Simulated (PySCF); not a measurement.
C$_{4}$H$_{14}$AlNSi (SMILES C[SiH2][N](C)[Al]([CH3])[CH3]), singlet, at a GFN2-xTB geometry (such geometries of metal compounds can be far from the true shape); CASSCF(2,4)/STO-3G (PySCF).

Here is a job for PySCF.
```python
from pyscf import gto, scf, mcscf
import numpy

mol = gto.Mole()
mol.atom = '''
    Si    1.326884    1.018950    0.765346
    C     2.983415    0.965410   -0.171062
    N     0.315639   -0.329969    0.337265
    C     0.904313   -1.649437    0.566544
    Al   -1.367917   -0.272699   -0.375102
    C    -2.176579   -1.960949   -1.071162
    C    -2.326529    1.469293   -0.428321
    H     1.622679    0.970470    2.210913
    H     0.572479    2.224668    0.410933
    H     2.831020    0.888110   -1.244289
    H     3.594629    0.121566    0.136586
    H     3.559514    1.866356    0.015809
    H     1.814423   -1.789575   -0.023004
    H     0.192759   -2.428744    0.284496
    H     1.162015   -1.788062    1.620740
    H    -2.453498   -2.666621   -0.280797
    H    -1.529401   -2.509942   -1.763041
    H    -3.097531   -1.726671   -1.614231
    H    -1.900485    2.157212   -1.164277
    H    -2.301109    1.992841    0.531624
    H    -3.378150    1.332060   -0.696830
'''
mol.basis = 'sto-3g'
mol.charge = 0
mol.spin = 0
mol.verbose = 4
mol.build()

mf = scf.RHF(mol)
mf.kernel()
mc = mcscf.CASSCF(mf, 4, 2)
mc.fix_spin_(ss=0.0)
mc.kernel()
occ = numpy.linalg.eigvalsh(mc.fcisolver.make_rdm1(mc.ci, mc.ncas, mc.nelecas))[::-1]
ss = mc.fcisolver.spin_square(mc.ci, mc.ncas, mc.nelecas)[0]
print('natural occupations', occ.round(4), ' <S^2>', round(ss, 4))
```

It wrote (shortened):

```
PySCF version 2.14.0

[INPUT] verbose = 4
[INPUT] num. atoms = 21
[INPUT] num. electrons = 72
[INPUT] charge = 0
[INPUT] spin (= nelec alpha-beta = 2S) = 0
[INPUT] symmetry False subgroup None
[INPUT] Mole.unit = angstrom
[INPUT] Symbol           X                Y                Z      unit          X                Y                Z       unit  Magmom
[...]
nuclear repulsion = 437.942049151347
number of shells = 39
number of NR pGTOs = 171
number of NR cGTOs = 57
basis = sto-3g
ecp = {}

******** <class 'pyscf.scf.hf.RHF'> ********
method = RHF
initial guess = minao
damping factor = 0
level_shift factor = 0
DIIS = <class 'pyscf.scf.diis.CDIIS'>
diis_start_cycle = 1
diis_space = 8
diis_damp = 0
SCF conv_tol = 1e-09
SCF conv_tol_grad = None
SCF max_cycles = 50
direct_scf = True
direct_scf_tol = 1e-13
Set gradient conv threshold to 3.16228e-05
Initial guess from minao.
init E= -736.321795041713
[...]
cycle= 1 E= -736.162996344326  delta_E= 0.159  |g|= 0.492  |ddm|= 5.13
[...]
cycle= 2 E= -736.242220047317  delta_E= -0.0792  |g|= 0.197  |ddm|= 0.957
[...]
cycle= 3 E= -736.254977924944  delta_E= -0.0128  |g|= 0.039  |ddm|= 0.304
[...]
cycle= 4 E= -736.255731423976  delta_E= -0.000753  |g|= 0.00572  |ddm|= 0.0855
[...]
cycle= 5 E= -736.255748396792  delta_E= -1.7e-05  |g|= 0.0014  |ddm|= 0.0122
[...]
cycle= 6 E= -736.255749890132  delta_E= -1.49e-06  |g|= 0.000324  |ddm|= 0.00366
[...]
cycle= 7 E= -736.255749998843  delta_E= -1.09e-07  |g|= 6.71e-05  |ddm|= 0.00111
[...]
cycle= 8 E= -736.255750003626  delta_E= -4.78e-09  |g|= 1.22e-05  |ddm|= 0.000242
[...]
cycle= 9 E= -736.255750003751  delta_E= -1.25e-10  |g|= 2.51e-06  |ddm|= 4e-05
[...]
Extra cycle  E= -736.255750003762  delta_E= -1.14e-11  |g|= 9.11e-07  |ddm|= 4.66e-06
converged SCF energy = -736.255750003762

******** <class 'pyscf.mcscf.mc1step.CASSCF'> ********
CAS (1e+1e, 4o), ncore = 35, nvir = 18
max_cycle_macro = 50
max_cycle_micro = 4
conv_tol = 1e-07
conv_tol_grad = None
orbital rotation max_stepsize = 0.02
orbital rotation threshold for CI restart = 0.01
augmented hessian ah_max_cycle = 30
augmented hessian ah_conv_tol = 1e-12
augmented hessian ah_linear dependence = 1e-14
augmented hessian ah_level shift = 1e-08
augmented hessian ah_start_tol = 2.5
augmented hessian ah_start_cycle = 3
augmented hessian ah_grad_trust_region = 3
kf_trust_region = 3
kf_interval = 4
ci_response_space = 4
ci_grad_trust_region = 3
with_dep4 0
natorb = False
canonicalization = True
sorting_mo_energy = False
ao2mo_level = 2
internal_rotation = False
******** <class 'pyscf.fci.addons.SpinPenaltyFCISolver'> ********
max. cycles = 50
conv_tol = 1e-08
davidson only = True
linear dependence = 1e-12
level shift = 0.001
max iter space = 12
nroots = 1
pspace_size = 400
spin = None
CASCI E = -736.256631171726  S^2 = 0.0000000
Set conv_tol_grad to 0.000316228
macro iter   1 ( 21 JK    4 micro), CASSCF E = -736.258273662914  dE = -1.64249119e-03  S^2 = 0.0000000
               |grad[o]|=0.00375  |grad[c]|=0.0332  |ddm|=0.044  |maxRot[o]|=0.226
macro iter   2 ( 21 JK    4 micro), CASSCF E = -736.259337072099  dE = -1.06340918e-03  S^2 = 0.0000000
               |grad[o]|=0.00628  |grad[c]|=0.0106  |ddm|=0.0067  |maxRot[o]|=0.116
macro iter   3 ( 21 JK    4 micro), CASSCF E = -736.260295684851  dE = -9.58612752e-04  S^2 = 0.0000000
               |grad[o]|=0.00682  |grad[c]|=0.0143  |ddm|=0.00922  |maxRot[o]|=0.109
macro iter   4 ( 12 JK    3 micro), CASSCF E = -736.261166241496  dE = -8.70556645e-04  S^2 = 0.0000000
               |grad[o]|=0.00625  |grad[c]|=0.0332  |ddm|=0.0225  |maxRot[o]|=0.103
macro iter   5 ( 12 JK    3 micro), CASSCF E = -736.262340678639  dE = -1.17443714e-03  S^2 = 0.0000000
               |grad[o]|=0.00573  |grad[c]|=0.0344  |ddm|=0.0218  |maxRot[o]|= 0.13
macro iter   6 ( 21 JK    4 micro), CASSCF E = -736.262843227814  dE = -5.02549175e-04  S^2 = 0.0000000
               |grad[o]|=0.0052  |grad[c]|=0.0108  |ddm|=0.00572  |maxRot[o]|=0.0907
[...]
macro iter  20 ( 21 JK    4 micro), CASSCF E = -736.264300844788  dE = -5.12656004e-06  S^2 = 0.0000000
               |grad[o]|=0.0027  |grad[c]|=0.0129  |ddm|=0.00611  |maxRot[o]|=0.00581
macro iter  21 ( 21 JK    4 micro), CASSCF E = -736.264303650836  dE = -2.80604843e-06  S^2 = 0.0000000
               |grad[o]|=0.0027  |grad[c]|=0.013  |ddm|=0.0062  |maxRot[o]|=0.00496
macro iter  22 ( 21 JK    4 micro), CASSCF E = -736.264305209594  dE = -1.55875796e-06  S^2 = 0.0000000
               |grad[o]|=0.00271  |grad[c]|=0.013  |ddm|=0.00625  |maxRot[o]|=0.00508
macro iter  23 ( 21 JK    4 micro), CASSCF E = -736.264305919983  dE = -7.10388576e-07  S^2 = 0.0000000
               |grad[o]|=0.00272  |grad[c]|=0.013  |ddm|=0.00628  |maxRot[o]|=0.00558
macro iter  24 ( 21 JK    4 micro), CASSCF E = -736.264305878072  dE =  4.19101980e-08  S^2 = 0.0000000
               |grad[o]|=0.00272  |grad[c]|=0.013  |ddm|=0.0063  |maxRot[o]|=0.00617
macro iter  25 ( 21 JK    4 micro), CASSCF E = -736.264562631251  dE = -2.56753179e-04  S^2 = 0.0000000
               |grad[o]|=0.00272  |grad[c]|=0.00946  |ddm|=0.00493  |maxRot[o]|=0.0479
macro iter  26 ( 21 JK    4 micro), CASSCF E = -736.265048132086  dE = -4.85500835e-04  S^2 = 0.0000000
               |grad[o]|=0.00299  |grad[c]|=0.00497  |ddm|=0.000952  |maxRot[o]|=0.0873
macro iter  27 ( 21 JK    4 micro), CASSCF E = -736.265201443364  dE = -1.53311278e-04  S^2 = 0.0000000
               |grad[o]|=0.00353  |grad[c]|=0.0107  |ddm|=0.00404  |maxRot[o]|=0.086
macro iter  28 ( 21 JK    4 micro), CASSCF E = -736.265763940892  dE = -5.62497528e-04  S^2 = 0.0000000
               |grad[o]|=0.00278  |grad[c]|=0.00651  |ddm|=0.00458  |maxRot[o]|=0.212
macro iter  29 ( 21 JK    4 micro), CASSCF E = -736.266522263801  dE = -7.58322909e-04  S^2 = 0.0000000
               |grad[o]|=0.00252  |grad[c]|=0.00384  |ddm|=0.00327  |maxRot[o]|= 0.28
macro iter  30 ( 21 JK    4 micro), CASSCF E = -736.266758132354  dE = -2.35868553e-04  S^2 = 0.0000000
               |grad[o]|=0.00154  |grad[c]|=0.00289  |ddm|=0.00174  |maxRot[o]|=0.276
macro iter  31 ( 21 JK    4 micro), CASSCF E = -736.266871148188  dE = -1.13015834e-04  S^2 = 0.0000000
               |grad[o]|=0.000911  |grad[c]|=0.00197  |ddm|=0.00122  |maxRot[o]|=0.301
macro iter  32 ( 21 JK    4 micro), CASSCF E = -736.266988373556  dE = -1.17225368e-04  S^2 = 0.0000000
               |grad[o]|=0.000834  |grad[c]|=0.00173  |ddm|=0.00196  |maxRot[o]|=0.292
macro iter  33 ( 15 JK    4 micro), CASSCF E = -736.267014891738  dE = -2.65181818e-05  S^2 = 0.0000000
               |grad[o]|=0.000616  |grad[c]|=0.00148  |ddm|=0.000869  |maxRot[o]|=0.0352
macro iter  34 (  8 JK    2 micro), CASSCF E = -736.267020258671  dE = -5.36693301e-06  S^2 = 0.0000000
               |grad[o]|=0.000314  |grad[c]|=0.00078  |ddm|=0.000283  |maxRot[o]|=0.013
macro iter  35 (  4 JK    1 micro), CASSCF E = -736.267020926336  dE = -6.67665176e-07  S^2 = 0.0000000
               |grad[o]|=9.67e-05  |grad[c]|=0.000632  |ddm|=0.000101  |maxRot[o]|=0.00292
macro iter  36 (  3 JK    1 micro), CASSCF E = -736.267021189446  dE = -2.63109769e-07  S^2 = 0.0000000
               |grad[o]|=6.61e-05  |grad[c]|=0.000399  |ddm|=5.2e-05  |maxRot[o]|=0.00173
macro iter  37 (  3 JK    1 micro), CASSCF E = -736.267021293940  dE = -1.04493779e-07  S^2 = 0.0000000
               |grad[o]|=4.26e-05  |grad[c]|=0.000253  |ddm|=3.47e-05  |maxRot[o]|=0.00108
macro iter  38 (  1 JK    1 micro), CASSCF E = -736.267021293976  dE = -3.62661012e-11  S^2 = 0.0000000
               |grad[o]|=2.64e-05  |grad[c]|=6.27e-06  |ddm|=8.49e-06  |maxRot[o]|=    0
1-step CASSCF converged in  38 macro (688 JK 136 micro) steps
CASSCF canonicalization
Density matrix diagonal elements [1.98403287e+00 9.21238075e-04 1.44450224e-02 6.00871394e-04]
CASSCF energy = -736.267021293976
CASCI E = -736.267021293976  E(CI) = -1.51930489737833  S^2 = 0.0000000
natural occupations [1.9846e+00 1.4100e-02 1.1000e-03 2.0000e-04]  <S^2> 0.0
```
